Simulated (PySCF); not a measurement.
# PBE0 on Cm³⁺ (curium, charge +3)

Configuration: [Rn] 5f7, high-spin 8S determinant. Calculation: PySCF 2.14, in ANO-RCC-VTZP (9s8p6d4f2g1h, 120 functions); scalar relativity by spin-free X2C-1e.

```
Total energy                        : -31231.91 hartree
One-electron energy                 : -42238.59 hartree
Hartree (Coulomb) energy            : 11533.24 hartree
Exchange-correlation energy         : -526.56 hartree
⟨S²⟩                                : 15.7539
⟨L²⟩                                : 0.000
Sum of ⟨r⟩                          : 47.66 bohr
Sum of ⟨r²⟩                         : 49.98 bohr²
Langevin diamagnetic susceptibility : -39.6 ×10⁻⁶ cm³/mol
Time after the integrals            : 4.7 s of wall time on 2 threads of Neoverse-V1 (shared host)
```

```
shell  electrons  mean orbital energy (eV)  rms radius, mean of both spins (bohr)
 1s α          1                 -128318.1                                 0.0143
 1s β          1                 -128318.1                                 0.0143
 2s α          1                  -24453.0                                 0.0580
 2s β          1                  -24452.9                                 0.0580
 2p α          3                  -20208.0                                 0.0552
 2p β          3                  -20208.0                                 0.0552
 3s α          1                   -6304.1                                  0.148
 3s β          1                   -6303.1                                  0.148
 3p α          3                   -5128.4                                  0.154
 3p β          3                   -5127.3                                  0.154
 3d α          5                   -4089.3                                  0.142
 3d β          5                   -4088.3                                  0.142
 4s α          1                   -1678.9                                  0.318
 4s β          1                   -1678.2                                  0.318
 4p α          3                   -1291.3                                  0.343
 4p β          3                   -1290.7                                  0.343
 4d α          5                   -898.65                                  0.359
 4d β          5                   -898.01                                  0.359
 4f α          7                   -503.27                                  0.354
 4f β          7                   -502.05                                  0.354
 5s α          1                   -406.16                                  0.651
 5s β          1                   -402.76                                  0.651
 5p α          3                   -282.89                                  0.732
 5p β          3                   -278.36                                  0.732
 5d α          5                   -151.75                                  0.860
 5d β          5                   -145.59                                  0.860
 6s α          1                   -84.350                                   1.43
 6s β          1                   -79.911                                   1.43
 6p α          3                   -53.071                                   1.75
 6p β          3                   -49.792                                   1.75
 5f α          7                   -34.352                                   1.30
```

Spin-orbit coupling, which splits the p, d and f shells strongly at this Z, is absent.

Densities and radii are taken from the X2C orbitals without a picture-change correction, which distorts them close to the nucleus.
